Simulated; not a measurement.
Harmonic frequencies (cm⁻¹) at PBE0-D4/def2-TZVP from the program: 60, 268, 338, 421, 506, 659, 740, 847, 956, 1035, 1047, 1186, 1250, 1341, 1758, 2592, 2709, 3526.

Each molecule was computed in one conformer, which needn't be the lowest.

(1) Which molecule is it?
A. `N=CB(O)Cl`
B. `BOC(=N)Cl`
C. `ClB1NCO1`
D. `BC1[SiH2]S1`

## Answers

(1) B.

Wall-clock times of runs on species here: PBE0-D4/def2-TZVP vibrational analysis (4 runs), 81 s to 3.9 min each. They ran on 2 to 4 threads of Arm Neoverse N1 or Arm Neoverse V1 (where recorded). Some shared hosts; development build.
